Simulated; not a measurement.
Reactions of `CB[SiH2]S`.

Gas-phase electronic energies from the program, PBE0-D4/def2-TZVP geometries. CCSD(T)/CBS adds triple-zeta CCSD(T) − MP2 to the extrapolated MP2 energy (def2 sets, frozen cores). This one scheme is used for every species. Functionals use def2-TZVPP. For Ge, Se outer-core shells are correlated without core-valence functions, which leaves a few kJ/mol of doubt a bond. Scalar relativity is left out up to krypton. Each species was taken in one conformer, which may not be the lowest. Close contacts that the SMILES don't draw, and that count in the energies: S···B 2.13 Å in `CB[SiH](O)S`.

```tsv
reaction	HF/CBS(def2) (eV)	B2PLYP (eV)	MP2/CBS(def2) (eV)	CCSD(T)/CBS(def2) (eV)
`CB[SiH2]S` + `B[CH](C)[GeH3]` → `BC(C)[SiH2]S` + `C[BH][GeH3]`	-0.18	-0.17	-0.17	-0.16
`CB[SiH2]S` → `CB([SiH3])S`	-0.32	-0.48	-0.47	-0.46
`CB[SiH2]S` + `CS[SiH3]` → `CB[SiH3]` + `[SiH3]SCS`	1.23	1.15	1.16	1.14
`CB[SiH2]S` + H₂Se → `S[SiH2][SeH]` + `BC`	-0.88	-0.82	-0.93	-0.81
`CB[SiH2]S` + `FCS` → `CBSCF` + `[SiH3]S`	-1.17	-1.22	-1.26	-1.19
`CB[SiH2]S` → `CBS[SiH3]`	-1.12	-1.17	-1.23	-1.14
`CB[SiH2]S` + `OC1CCCCC1` → `CB[SiH](O)S` + `C1CCCCC1`	-0.82	-1.34	-1.52	-1.35
`CB[SiH2]S` → `BS[SiH2]C`	-1.08	-1.13	-1.21	-1.11
`CB[SiH2]S` + acetaldehyde → `CBC(C)=O` + `[SiH3]S`	-0.15	-0.22	-0.19	-0.17
`CB[SiH2]S` → `C[SiH2]BS`	-0.30	-0.44	-0.42	-0.42
```

Largest T1 diagnostic: 0.017, for `CBC(C)=O`.

Wall-clock times of runs on species here: CCSD(T)/def2-TZVPP single point (22 runs), 1.4 s to 7.9 min each. They ran on 2 to 4 threads of various AMD EPYC, Arm Neoverse and Intel Xeon processors (where recorded), plus one NVIDIA H100 GPU for 2 of the runs. Some shared hosts and GPUs; development build.
